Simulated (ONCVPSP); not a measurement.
## Scattering properties, ONCV potential for phosphorus

```json
{
  "Element": "P",
  "Generator": "ONCVPSP 4.0.1",
  "Type": "optimised norm-conserving Vanderbilt (ONCV)",
  "Functional": "PBE",
  "Relativity": "non-relativistic",
  "Frozen core": "[Ne]",
  "Valence charge": "5",
  "Reference configuration": "3s2 3p3",
  "Partial waves": "3s: rc 1.70 bohr, ncon 4, nbas 7, qcut 3.4 1/bohr, 2 projectors, debl 2.4 Ha; 3p: rc 1.65 bohr, ncon 5, nbas 9, qcut 4 1/bohr, 3 projectors, debl 3.6 Ha; d scattering state at 0.34 Ha: rc 1.85 bohr, ncon 4, nbas 7, qcut 4.8 1/bohr, 2 projectors, debl 1.8 Ha",
  "Local potential": "polynomial inside 1.05 bohr (lpopt 5, dvloc0 0 Ha)",
  "Core correction": "none"
}
```

The phase is arctan(r·R′/R) of the radial function R(r), unwrapped; energies in Ha, scanned from -2 to 5 Ha. A pole is an energy at which the radial function vanishes at the test radius. The pseudo phase is shifted by a multiple of π to meet the all-electron one at the reference energy, and phase errors are pseudo minus all-electron; the curves can meet again beyond the range given. Levels narrower than the energy grid can be missing from the lists of poles.

| channel | radius (bohr) | reference energy (Ha) | poles, all-electron | poles, pseudo | unbroken range about the reference energy with phases within 0.05 rad | phase error 1 Ha above the reference energy (rad) |
| --- | --- | --- | --- | --- | --- | --- |
| s | 1.73 | -0.51 | 1.49 | 1.49 | below 3.9 | -0.000 |
| p | 1.68 | -0.20 | 2.24 | 2.24 | the whole range | -0.000 |
| d | 1.88 | 0.34 | 1.85 | 1.85 | below 3.5 | -0.000 |

Phases in the p channel:

```json
{"E (Ha)": "-1.98", "all-electron": "1.034", "pseudo": "1.031"}
{"E (Ha)": "-1.80", "all-electron": "0.982", "pseudo": "0.979"}
{"E (Ha)": "-1.62", "all-electron": "0.917", "pseudo": "0.914"}
{"E (Ha)": "-1.44", "all-electron": "0.834", "pseudo": "0.831"}
{"E (Ha)": "-1.26", "all-electron": "0.726", "pseudo": "0.724"}
{"E (Ha)": "-1.08", "all-electron": "0.582", "pseudo": "0.580"}
{"E (Ha)": "-0.90", "all-electron": "0.392", "pseudo": "0.391"}
{"E (Ha)": "-0.72", "all-electron": "0.149", "pseudo": "0.148"}
{"E (Ha)": "-0.54", "all-electron": "-0.135", "pseudo": "-0.135"}
{"E (Ha)": "-0.36", "all-electron": "-0.421", "pseudo": "-0.421"}
{"E (Ha)": "-0.18", "all-electron": "-0.670", "pseudo": "-0.670"}
{"E (Ha)": "0.00", "all-electron": "-0.866", "pseudo": "-0.867"}
{"E (Ha)": "0.18", "all-electron": "-1.015", "pseudo": "-1.015"}
{"E (Ha)": "0.36", "all-electron": "-1.128", "pseudo": "-1.128"}
{"E (Ha)": "0.54", "all-electron": "-1.215", "pseudo": "-1.215"}
{"E (Ha)": "0.72", "all-electron": "-1.284", "pseudo": "-1.284"}
{"E (Ha)": "0.90", "all-electron": "-1.339", "pseudo": "-1.339"}
{"E (Ha)": "1.08", "all-electron": "-1.385", "pseudo": "-1.385"}
{"E (Ha)": "1.26", "all-electron": "-1.424", "pseudo": "-1.424"}
{"E (Ha)": "1.44", "all-electron": "-1.458", "pseudo": "-1.458"}
{"E (Ha)": "1.62", "all-electron": "-1.487", "pseudo": "-1.487"}
{"E (Ha)": "1.80", "all-electron": "-1.514", "pseudo": "-1.514"}
{"E (Ha)": "1.98", "all-electron": "-1.538", "pseudo": "-1.538"}
{"E (Ha)": "2.16", "all-electron": "-1.561", "pseudo": "-1.561"}
{"E (Ha)": "2.34", "all-electron": "-1.583", "pseudo": "-1.583"}
{"E (Ha)": "2.52", "all-electron": "-1.604", "pseudo": "-1.604"}
{"E (Ha)": "2.70", "all-electron": "-1.625", "pseudo": "-1.625"}
{"E (Ha)": "2.88", "all-electron": "-1.645", "pseudo": "-1.645"}
{"E (Ha)": "3.06", "all-electron": "-1.667", "pseudo": "-1.667"}
{"E (Ha)": "3.24", "all-electron": "-1.689", "pseudo": "-1.689"}
{"E (Ha)": "3.42", "all-electron": "-1.713", "pseudo": "-1.713"}
{"E (Ha)": "3.60", "all-electron": "-1.739", "pseudo": "-1.739"}
{"E (Ha)": "3.78", "all-electron": "-1.768", "pseudo": "-1.768"}
{"E (Ha)": "3.96", "all-electron": "-1.802", "pseudo": "-1.802"}
{"E (Ha)": "4.14", "all-electron": "-1.841", "pseudo": "-1.841"}
{"E (Ha)": "4.32", "all-electron": "-1.889", "pseudo": "-1.889"}
{"E (Ha)": "4.50", "all-electron": "-1.949", "pseudo": "-1.950"}
{"E (Ha)": "4.68", "all-electron": "-2.028", "pseudo": "-2.029"}
{"E (Ha)": "4.86", "all-electron": "-2.135", "pseudo": "-2.136"}
```

Run time: the ONCVPSP run behind this took 5 s (wall time) on one thread (processor not recorded).
